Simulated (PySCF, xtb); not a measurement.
WClH5, SMILES [Cl][WH5], multiplicity 1.

Harmonic wavenumbers (cm⁻¹) from GFN2-xTB (xtb) at its own minimum, which is near-octahedral, in rising order: 173, 454, 454, 581, 767, 767, 770, 1087, 1087, 1202, 1259, 1454, 1454, 1537, 1557.

What does PySCF with PBE-D3(BJ)/def2-TZVP give at its own minimum? (The exact figures need the calculation; the answer reports its results.)

99, 297, 372, 552, 610, 837, 923, 972, 995, 1030, 1942, 1950, 1967, 2045, 2047. The PBE minimum is a different structure, of Cs symmetry and far from octahedral, so the differences reflect the change of shape as well as the method. Paired by order, the mean absolute difference is 253 cm⁻¹ and the zero-point energies are 20.9 and 23.8 kcal/mol.
